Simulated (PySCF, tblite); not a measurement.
Isomers of C5H6FNO, one GFN2-xTB conformer each. Single-point energies are computed at PBE0/pcSseg-1 (PySCF, gas phase, no added dispersion term), electronic only.

```csv
SMILES,GFN2-xTB relative energy (kJ/mol)
C#C[C@@H](CF)C(N)=O,79.8
CC(=O)/N=C/C=C\F,34.3
Cc1cc(CF)no1,0.0
C#C[C@@H](F)CC(N)=O,83.8
O=CN[C@@H]1C=C[C@H]1F,55.9
N#CC[C@@H](C=O)CF,70.9
```

Conformers: `[CH:1]#[C:2][C@@H:3]([CH2:4][F:5])[C:6]([NH2:7])=[O:8]` with C2–C3–C4–F5 -78°, C2–C3–C6–N7 39°, C3–C6–N7–H -8° and -179°; `[CH3:1][C:2](=[O:3])/[N:4]=[CH:5]/[CH:6]=[CH:7]\[F:8]` with C1–C2–N4–C5 104°, N4–C5–C6–C7 179°; `[CH3:1][c:2]1[cH:3][c:4]([CH2:5][F:6])[n:7][o:8]1` with C3–C4–C5–F6 -24°; `[CH:1]#[C:2][C@@H:3]([F:4])[CH2:5][C:6]([NH2:7])=[O:8]` with C2–C3–C5–C6 172°, C3–C5–C6–N7 74°, C5–C6–N7–H -9° and -175°; `[O:1]=[CH:2][NH:3][C@@H:4]1[CH:5]=[CH:6][C@H:7]1[F:8]` with O1–C2–N3–C4 1°, C2–N3–C4–C5 -132°; `[N:1]#[C:2][CH2:3][C@@H:4]([CH:5]=[O:6])[CH2:7][F:8]` with C2–C3–C4–C5 173°, C3–C4–C5–O6 -8°, C3–C4–C7–F8 174°.

What does PBE0/pcSseg-1 give for the same structures?

| SMILES | PBE0/pcSseg-1 E (Eh) | PBE0/pcSseg-1 (kJ/mol) | GFN2-xTB (kJ/mol) | point group |
| --- | --- | --- | --- | --- |
| N#CC[C@@H](C=O)CF | -423.41362 | 0.0 | 70.9 | C1 |
| CC(=O)/N=C/C=C\F | -423.40897 | 12.2 | 34.3 | C1 |
| O=CN[C@@H]1C=C[C@H]1F | -423.39960 | 36.8 | 55.9 | C1 |
| Cc1cc(CF)no1 | -423.39808 | 40.8 | 0.0 | C1 |
| C#C[C@@H](F)CC(N)=O | -423.39179 | 57.3 | 83.8 | C1 |
| C#C[C@@H](CF)C(N)=O | -423.39083 | 59.8 | 79.8 | C1 |

GFN2-xTB puts Cc1cc(CF)no1 lowest instead; measured from each level's own lowest isomer, the values differ by up to 70.9 kJ/mol (N#CC[C@@H](C=O)CF: 70.9 against 0.0). As drawn, the lowest has a C≡N group, which the highest lacks; the highest has a C≡C bond, an N–H bond and a C(=O)–N unit, which the lowest lacks. Neighbours about 10 kJ/mol apart or less (O=CN[C@@H]1C=C[C@H]1F and Cc1cc(CF)no1; C#C[C@@H](F)CC(N)=O and C#C[C@@H](CF)C(N)=O) can change places with a better method, another conformer or zero-point energy.

Which frontier levels, dipoles and rotational constants go with these structures?

```json
{"SMILES": "N#CC[C@@H](C=O)CF", "HOMO (eV, PBE0/pcSseg-1)": "-8.13", "LUMO (eV)": "-1.42", "dipole (D)": "1.87", "A, B, C (MHz)": "2486, 1499, 978.5"}
{"SMILES": "CC(=O)/N=C/C=C\\F", "HOMO (eV, PBE0/pcSseg-1)": "-7.24", "LUMO (eV)": "-1.86", "dipole (D)": "4.26", "A, B, C (MHz)": "5874, 793.7, 778.3"}
{"SMILES": "O=CN[C@@H]1C=C[C@H]1F", "HOMO (eV, PBE0/pcSseg-1)": "-7.59", "LUMO (eV)": "-0.59", "dipole (D)": "4.82", "A, B, C (MHz)": "3946, 1333, 1123"}
{"SMILES": "Cc1cc(CF)no1", "HOMO (eV, PBE0/pcSseg-1)": "-7.51", "LUMO (eV)": "-0.40", "dipole (D)": "2.25", "A, B, C (MHz)": "5303, 1288, 1057"}
{"SMILES": "C#C[C@@H](F)CC(N)=O", "HOMO (eV, PBE0/pcSseg-1)": "-7.46", "LUMO (eV)": "0.00", "dipole (D)": "2.56", "A, B, C (MHz)": "4540, 1179, 1001"}
{"SMILES": "C#C[C@@H](CF)C(N)=O", "HOMO (eV, PBE0/pcSseg-1)": "-7.63", "LUMO (eV)": "0.24", "dipole (D)": "3.76", "A, B, C (MHz)": "2504, 1764, 1098"}
```

What happens when harmonic zero-point energies from GFN2-xTB frequencies are added?

```csv
SMILES,ZPE (kJ/mol),electronic (kJ/mol),with ZPE (kJ/mol)
N#CC[C@@H](C=O)CF,265.9,0.0,0.0
CC(=O)/N=C/C=C\F,263.0,12.2,9.3
O=CN[C@@H]1C=C[C@H]1F,268.7,36.8,39.6
Cc1cc(CF)no1,271.1,40.8,46.0
C#C[C@@H](F)CC(N)=O,264.4,57.3,55.9
C#C[C@@H](CF)C(N)=O,263.8,59.8,57.7
```

The zero-point energies span 8.1 kJ/mol. The order is unchanged.

Wall times with 14 atoms in the input, where recorded: PBE0/pcSseg-1 NMR shielding in PySCF (6 runs), 25 to 77 s each. They ran on one thread of various Arm Neoverse and Intel Xeon processors (where recorded). Some hosts were shared with other jobs.
